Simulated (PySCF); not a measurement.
Mayer bond orders and bond lengths

Compound: C3H9NO3Si2.
Atom-mapped SMILES: `[CH3:1]/[C:2]([CH:3]=[O:4])=[N:5]/[Si@H:6]([OH:7])[O:8][SiH3:9]` (hydrogens: H10, H11, H12 on C1; H13 on C3; H14 on Si6; H15 on O7; H16, H17, H18 on Si9)

Cartesian coordinates in Å at the GFN2-xTB level; atoms count from 1:
```xyz
18
C3H9NO3Si2 angstrom
C     -2.718   -1.185   -0.146
C     -1.687   -0.119   -0.328
C     -2.174    1.188   -0.881
O     -1.422    2.067   -1.211
N     -0.479   -0.300   -0.051
Si     0.867    0.794   -0.178
O      1.317    1.028   -1.722
O      2.062   -0.027    0.527
Si     3.456   -0.836    0.423
H     -3.192   -1.412   -1.101
H     -2.255   -2.083    0.252
H     -3.492   -0.839    0.538
H     -3.269    1.294   -0.983
H      0.729    2.018    0.593
H      0.757    1.572   -2.270
H      3.635   -1.351    1.779
H      3.347   -1.911   -0.563
H      4.509    0.108    0.046
```

Bond orders from the PBE0/pcSseg-1 density (PySCF). One conformer (not necessarily the lowest) at the GFN2-xTB geometry, without solvent, vibrations or thermal averaging.

Problem. How far do the computed orders between heavy atoms stray from the drawn ones?

Solution. The largest departure is 0.110, at N5–Si6 (drawn single, 0.890).

Problem. Set the Mayer orders of the bonds between heavy atoms beside their lengths.

Solution. 
| bond | drawn as | length (Å) | Mayer order |
| --- | --- | --- | --- |
| C1–C2 | single | 1.494 | 0.988 |
| C2–C3 | single | 1.500 | 0.908 |
| C3–O4 | double | 1.203 | 1.949 |
| C2–N5 | double | 1.253 | 1.999 |
| N5–Si6 | single | 1.739 | 0.890 |
| Si6–O7 | single | 1.625 | 1.032 |
| Si6–O8 | single | 1.612 | 0.971 |
| O8–Si9 | single | 1.616 | 0.925 |

By pair of heavy elements: C–C: lowest C2–C3 (0.908, 1.500 Å), highest C1–C2 (0.988, 1.494 Å). O–Si: lowest O8–Si9 (0.925, 1.616 Å), highest Si6–O7 (1.032, 1.625 Å); in 2 of the 3 pairs the longer bond (by over 0.003 Å) has the higher order (by 0.02 or more).

Problem. And the bonds to hydrogen?

Solution. C–H: 0.94 to 0.96 (4 bonds); H–Si: 0.90 to 0.93 (4 bonds); H–O: 0.93 (1 bond).

Problem. Sum the orders of all bonds at each heavy atom with more than one neighbour and set the sums beside the valence in the SMILES.

Solution. C1 3.827 (drawn 4), C2 3.895 (drawn 4), C3 3.793 (drawn 4), N5 2.889 (drawn 3), Si6 3.797 (drawn 4), O7 1.966 (drawn 2), O8 1.896 (drawn 2), Si9 3.700 (drawn 4). Orders between atoms that aren't bonded are not in these sums.

For a closed shell the Mayer order of atoms A and B is Σ (PS)μν (PS)νμ over the basis functions μ on A and ν on B, with P the density and S the overlap matrix.

Cost: the PBE0/pcSseg-1 NMR shielding run behind this (18 atoms in its input) took 84 s on one thread of Arm Neoverse N1, with a peak memory of 0.98 GiB. The host was shared with other jobs, which can slow a run.
